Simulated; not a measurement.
Reactions of `C[Si](C)(C)[Al]([F])[F]`.

Program: an electronic-structure code. Geometries: PBE0-D4/def2-TZVP. ΔE: electronic, gas phase. CCSD(T)/CBS is the MP2 limit (def2-TZVPP, def2-QZVPP) plus CCSD(T) − MP2 in def2-TZVPP, frozen cores. This one scheme is used for every species. DFT in def2-TZVPP. For Ga, Se outer-core shells are correlated without core-valence functions, which leaves a few kJ/mol of doubt a bond. Scalar relativity is left out up to krypton. Each species was taken in one conformer, which may not be the lowest. Close contacts that the SMILES don't draw, and that count in the energies: Al···F 1.99 Å in `[F][Al]([F])[S][AlH2]`.

```
                                                                                                     reaction  r2SCAN-D4 (kJ/mol)
                                             `C[Si](C)(C)[Al]([F])[F]` + NH₃ → `C[Si](C)(C)N` + `[F][AlH][F]`                 -49
                                                   `C[Si](C)(C)[Al]([F])[F]` → `[CH3][Al]([F])[F]` + `C[Si]C`                 241
                                           `C[Si](C)(C)[Al]([F])[F]` + HCl → `C[Si](C)(C)[Al]([F])[Cl]` + H–F                  21
                                     `C[Si](C)(C)[Al]([F])[F]` + H₂Se → `[F][Al]([F])[SeH]` + trimethylsilane                -113
                 `C[Si](C)(C)[Al]([F])[F]` + `C[Si](F)(F)CO` → `C[Si](C)(C)C[Si](C)(F)F` + `[OH][Al]([F])[F]`                -258
`C[Si](C)(C)[Al]([F])[F]` + `CC(C)[NH][Ga]([Cl])[Cl]` → `CC(C)[NH][Al]([F])[F]` + `C[Si](C)(C)[Ga]([Cl])[Cl]`                 -81
          `C[Si](C)(C)[Al]([F])[F]` + `[F][Al]([Cl])[SeH]` → `[F][Al]([F])[SeH]` + `C[Si](C)(C)[Al]([F])[Cl]`                   0
                         `C[Si](C)(C)[Al]([F])[F]` + `[AlH2][SH]` → `[F][Al]([F])[S][AlH2]` + trimethylsilane                -137
                                      `C[Si](C)(C)[Al]([F])[F]` + HCl → chlorotrimethylsilane + `[F][AlH][F]`                -116
                            `C[Si](C)(C)[Al]([F])[F]` + `CCCl` → chlorotrimethylsilane + `C[CH2][Al]([F])[F]`                -165
```

(1) Give the CCSD(T)/CBS values in the same order. (An estimate is asked.)

Largest T1 diagnostic: 0.013, for `[F][AlH][F]`.

## Answers

(1) The calculation gave: -52, 225, 20, -115, -264, -73, 0, -134, -116, -164 kJ/mol.

Wall times of runs on species here (2 to 23 atoms): PBE0-D4/def2-TZVPP single point (24 runs), 0.15 to 13 s each on 2 to 8 threads, plus one NVIDIA H100 GPU for 6 of the runs; CCSD(T)/def2-QZVPP single point (6 runs), 0.75 to 59 s each on 2 threads, plus one NVIDIA H100 GPU for one of the runs; PBE0-D4/def2-TZVP relaxation (24 runs), 0.65 to 79 s each on 2 to 8 threads, plus one NVIDIA H100 GPU for 6 of the runs; PBE0-D4/def2-TZVP vibrational analysis (22 runs), 1.2 s to 4.8 min each on 2 to 8 threads, plus one NVIDIA H100 GPU for 4 of the runs. They ran on various AMD EPYC and Arm Neoverse processors (where recorded). Some hosts and some GPUs were shared, and the program was a development build.
